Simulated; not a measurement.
Calculated with an electronic-structure code (gas phase, PBE0-D4/def2-TZVP geometries, no zero-point term in ΔE). CCSD(T)/CBS adds triple-zeta CCSD(T) − MP2 to the extrapolated MP2 energy (def2 sets, frozen cores). Functionals use def2-TZVPP. B3LYP here is the variant with VWN-RPA as its local correlation; programs differ in this. For Ge outer-core shells are correlated without core-valence functions, which leaves a few kJ/mol of doubt a bond. Scalar relativity is left out up to krypton. Each species was taken in one conformer, which may not be the lowest.

Reaction (redistribution): `C[O][GeH]([Cl])[O]C` + `CS[SiH](N)F` → `C[O][GeH]([NH2])[Cl]` + `CO[SiH](F)SC`

```tsv
level	ΔE (kJ/mol)	difference from CCSD(T)/CBS
r2SCAN-D4	-11.4	2.2
ωB97X-V	-11.8	1.8
ωB97M-V	-12.4	1.2
B2PLYP	-12.9	0.7
PBE	-10.7	2.9
r2SCAN	-11.5	2.1
PBE0	-12.7	0.9
B3LYP	-13.0	0.6
CCSD/def2-TZVPP	-14.8	-1.2
CCSD(T)/def2-TZVPP	-13.9	-0.3
HF/def2-QZVPP	-16.7	-3.1
MP2/def2-QZVPP	-13.1	0.5
SCS-MP2/def2-QZVPP	-13.6	0.0
HF/CBS(def2)	-16.7	-3.1
MP2/CBS(def2)	-13.0	0.6
CCSD/CBS(def2)	-14.4	-0.8
CCSD(T)/CBS	-13.6	0
```

Largest T1 diagnostic among the species: 0.011.

CCSD(T)/CBS has its own doubt, a few kJ/mol and more with outer-core shells, so smaller differences from it don't rank the levels.

Wall-clock times of runs on species here: PBE0-D4/def2-TZVP relaxation (4 runs), 32 to 50 s each. They ran on 2 to 4 threads of AMD EPYC 7R13 or Arm Neoverse V1, plus one NVIDIA H100 GPU for 3 of the runs. Shared hosts and GPUs; development build.
